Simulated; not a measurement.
```yaml
crystal:
  periodic: [false, false, false]
  atoms:
    - {symbol: Sn, position_ang: [0.426273, 0.425842, 0.743700]}
    - {symbol: H, position_ang: [0.204102, 0.784787, 2.387611]}
    - {symbol: H, position_ang: [2.128067, 0.236145, 0.388383]}
    - {symbol: C, position_ang: [-0.243714, 2.153819, -0.380267]}
    - {symbol: H, position_ang: [0.240678, 3.087758, -0.106478]}
    - {symbol: H, position_ang: [-1.402502, 2.283603, -0.252138]}
    - {symbol: H, position_ang: [-0.143367, 1.953051, -1.517456]}
    - {symbol: C, position_ang: [-0.536288, -1.344061, 0.195397]}
    - {symbol: C, position_ang: [0.101108, -2.427855, -0.447324]}
    - {symbol: H, position_ang: [-1.651326, -1.465734, 0.318634]}
    - {symbol: H, position_ang: [1.184368, -2.360293, -0.589931]}
    - {symbol: H, position_ang: [-0.389947, -3.358825, -0.715521]}
basis:
  gaussian: {orbitals: def2-SVPD}
total_charge: 1
magnetization: {spin_polarized: true, initial_magnetization: 1}
hamiltonian: {xc: {name: r2SCANh}}
scf: {lower_state_search: light}
output: {forces: true}
```

```sh
$ dft run in.yaml --threads 4 --pin off --events-out ev --progress --plain --max-ram 3916MiB
```

It prints (some lines left out):

```
Functional definition: r2SCANh
  name "r2SCANh"
  cite "Bursch, Neugebauer, Ehlert & Grimme, J. Chem. Phys. 156, 134105 (2022) doi:10.1063/5.0086040"
  cite "Furness, Kaplan, Ning, Perdew & Sun, J. Phys. Chem. Lett. 11, 8208 (2020) doi:10.1021/acs.jpclett.0c02405"
  cite "Furness, Kaplan, Ning, Perdew & Sun, J. Phys. Chem. Lett. 11, 9248 (2020) doi:10.1021/acs.jpclett.0c03077"
  parent r2scan
  parameter a = 0.1
  parameter k0 = 0.174
  parameter k1 = 0.065
  parameter a1 = 4.9479
  exchange = (1 - a)*r2scan_x(k0 = k0, k1 = k1, a1 = a1) + a*exact_x
  correlation = r2scan_c
1372 factors; their error is unknown
mean field evaluation 1: about -9041.3197 eV, gradient 5.5e1 eV
mean field evaluation 2: about -8993.6001 eV, gradient 9.2e1 eV
mean field evaluation 4: about -9055.5102 eV, gradient 2.3e1 eV
mean field evaluation 8: about -9059.1036 eV, gradient 5.1e-1 eV
mean field evaluation 16: about -9059.0985 eV, gradient 4.2e-3 eV
mean field evaluation 32: about -9058.2740 eV, gradient 5.3e0 eV
mean field -9059.09852169 eV, -332.9157301947 hartree, gradient 3.3e-5 eV, S^2 0.764206; 6 other end points of the search recorded, 0 dependent functions left out
the calculation of the forces begins
reference -9059.09853842 eV, -332.9157308096 hartree; 24, 23 occupied and 132, 133 virtual orbitals, 1372 factors
Total energy: -9059.09853842 eV, -332.9157308096 hartree
Atom 0 at     0.426273     0.425842     0.743700 Å, force     1.707702     0.188367     0.263889 eV/Å
Atom 1 at     0.204102     0.784787     2.387611 Å, force    -0.309540     0.093606     0.132281 eV/Å
Atom 2 at     2.128067     0.236145     0.388383 Å, force    -0.606874    -0.057283     0.030394 eV/Å
Atom 3 at    -0.243714     2.153819    -0.380267 Å, force    -3.193734     0.435910    -2.538956 eV/Å
Atom 4 at     0.240678     3.087758    -0.106478 Å, force     0.483081    -0.024754     0.384204 eV/Å
Atom 5 at    -1.402502     2.283603    -0.252138 Å, force     1.990682    -0.367023     0.226667 eV/Å
Atom 6 at    -0.143367     1.953051    -1.517456 Å, force     0.346020     0.035571     1.766954 eV/Å
Atom 7 at    -0.536288    -1.344061     0.195397 Å, force    -1.417744    -1.410804    -0.927915 eV/Å
Atom 8 at     0.101108    -2.427855    -0.447324 Å, force     0.334883     1.211342     0.948729 eV/Å
Atom 9 at    -1.651326    -1.465734     0.318634 Å, force     0.968655     0.170433     0.054914 eV/Å
Atom 10 at     1.184368    -2.360293    -0.589931 Å, force    -0.046969    -0.165401    -0.289639 eV/Å
Atom 11 at    -0.389947    -3.358825    -0.715521 Å, force    -0.256162    -0.109965    -0.051522 eV/Å
Dipole moment:    -0.353378    -0.556360    -0.408004 e Å
```

It took 33 s on 4 threads of Intel Xeon on a shared host, peak host memory 0.6 GiB.

In the def2 sets Sn takes a core potential; there is no spin–orbit coupling.

The dipole of an ion depends on the origin.
